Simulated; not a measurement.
Results of a calculation; reference values are marked as such.
Polarisability of neutral lawrencium, [Rn] 5f14 7s2 7p1, at imaginary frequency. Code: a radial shooting solver on a logarithmic mesh with Libxc functionals. Model: scalar-relativistic Kohn-Sham, LDA (Slater exchange, Perdew-Wang correlation), spin-polarised, spherical densities, finite nucleus; open shells are filled with parallel spins first (spin-orbit coupling, left out, can overturn this in heavy ions); Fermi nuclear charge, rms radius 5.95 fm (estimated from 0.836 A^(1/3) + 0.57 fm). Response by self-consistent Sternheimer equations with the Hartree and adiabatic LDA kernel, the relativistic mass of each level held fixed and spin-orbit coupling left out.

| w (hartree) | alpha1(iw) (bohr^3) |
|---|---|
| 0.00266 | 169.2 |
| 0.0143 | 165.7 |
| 0.0360 | 148.2 |
| 0.0697 | 114.5 |
| 0.118 | 79.79 |
| 0.186 | 52.47 |
| 0.280 | 33.13 |
| 0.413 | 20.50 |
| 0.605 | 12.70 |
| 0.892 | 7.950 |
| 1.35 | 4.930 |
| 2.12 | 2.882 |
| 3.59 | 1.471 |
| 6.94 | 0.5720 |
| 17.5 | 0.1276 |

Static values: alpha1 = 169.4 bohr^3 (25.10 angstrom^3; uncoupled 160.1). C6 = 2520, triple-dipole C9 = 290800 atomic units. One-pole (London) frequency 4 C6 / (3 alpha1^2) = 0.117 hartree, against 0.079 for minus the highest occupied eigenvalue. Recommended static value: 320 bohr^3 (Schwerdtfeger and Nagle, 2023 table).

Cost: the calculation behind this took 2.9 s on one thread (processor not recorded).
